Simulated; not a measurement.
The radon ion Rn2+, 84 electrons, occupied as [Hg] 6p4. Method: scalar-relativistic Kohn-Sham, PBE, spin-polarised, spherical densities, finite nucleus; open shells are filled with parallel spins first (spin-orbit coupling, left out, can overturn this in heavy ions); Fermi nuclear charge, rms radius 5.6915 fm; hard spherical wall at 3 bohr; computed with a radial shooting solver on a logarithmic mesh with Libxc functionals.

Normalised radial functions P(r) = r R(r), r in bohr:

```
   r/bohr * 5p down, o 6s up, + 6p down (the largest magnitude, 1.27, reaches the edge; | marks zero, & curves that meet)
 0.001986                             & o
 0.002587                             & o
 0.003395                             +*o
 0.004457                             +*o
  0.00585                             |&o
 0.007678                             |+&
  0.01008                             |+o*
  0.01323                             |o+ *
  0.01736                             o  + *
  0.02279                            o|  +   *
  0.02992                          o  |   +  *
  0.03927                         o   |  +   *
  0.05113                          o  | + *
  0.06711                            &+
  0.08809                      *   +  |  o
   0.1156                   *    +    |    o
   0.1518                      *  +   |  o
   0.1992                           o |+ *
   0.2615                      o      |     +      *
   0.3432                        o    |     +       *
   0.4505                            +*   o
   0.5913           *        +        |          o
     0.77  *                +         |      o
    1.011      *                o    +|
    1.327            o    *           |           +
    1.741         o               *   |                   +
    2.286                o           *|               +
        3                             &
```

5p down: eigenvalue -136.04 eV, 3 radial nodes at r = 0.0652, 0.187, 0.450 bohr, <r> = 0.873 bohr, 90 % of the charge inside 1.25 bohr. 6s up: eigenvalue -30.327 eV, 5 radial nodes at r = 0.0173, 0.0702, 0.181, 0.402, 0.906 bohr, <r> = 1.65 bohr, 90 % of the charge inside 2.25 bohr. 6p down: eigenvalue -8.459 eV, 4 radial nodes at r = 0.0650, 0.186, 0.435, 1.03 bohr, <r> = 1.78 bohr, 90 % of the charge inside 2.37 bohr.

Timing: the run behind this took 0.31 s (wall time) on one thread (processor not recorded).
